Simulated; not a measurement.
Starting geometry of a relaxation: [C3H11OSi]+ (intended: SMILES C[Si](C)(C)[OH2+]), torsions set: C1-Si2-C3-H9 = 0 deg, C1-Si2-C4-H12 = 180 deg.

```xyz
16

C     -0.0204     1.5937    -1.0835
Si     0.1866    -0.0500    -0.1772
C     -0.5972    -1.5984    -0.9198
C      1.6371    -0.2309     1.0170
O     -1.2637     0.2045     1.2793
H      0.6776     1.6624    -1.9143
H      0.1753     2.4474    -0.4381
H     -1.0182     1.7127    -1.5015
H     -1.1208    -1.3806    -1.8490
H     -1.3271    -2.0292    -0.2396
H      0.1368    -2.3749    -1.1270
H      1.6594    -1.2145     1.4814
H      2.5817    -0.1036     0.4944
H      1.6140     0.5119     1.8136
H     -1.1189     0.7147     2.0852
H     -2.2020     0.1350     1.0794
```
Charge +1, spin multiplicity 1.

The numbers are results of B3LYP (VWN5)/def2-TZVP, restricted, not measurements.

After 13 energy evaluations the energy has fallen by 5.28 kcal/mol and the intended bonds are there. The end point (Cs): minimum. The set torsions now read -48, 171°.

Final geometry:
```xyz
16

C      0.0326     1.5355    -1.0512
Si     0.0767    -0.0261    -0.0642
C     -0.5708    -1.5381    -0.9048
C      1.5296    -0.2389     1.0562
O     -1.2899     0.2224     1.2334
H      0.7964     1.4799    -1.8337
H      0.2563     2.4166    -0.4461
H     -0.9274     1.6858    -1.5496
H     -1.5344    -1.3685    -1.3915
H     -0.6610    -2.3847    -0.2216
H      0.1315    -1.8276    -1.6931
H      1.4192    -1.1002     1.7176
H      2.4212    -0.4083     0.4442
H      1.7288     0.6502     1.6595
H     -1.1759     0.7846     2.0159
H     -2.2327     0.1175     1.0293
```

Bonds are judged by distance (1.2 times the sum of covalent radii, 1.32 for bridging hydrogen, 1.5 where pieces are held stiffly; atoms across a flat four-ring of two O, N, S or halogen bridges, and doubly bridged s-block atoms, are not joined).
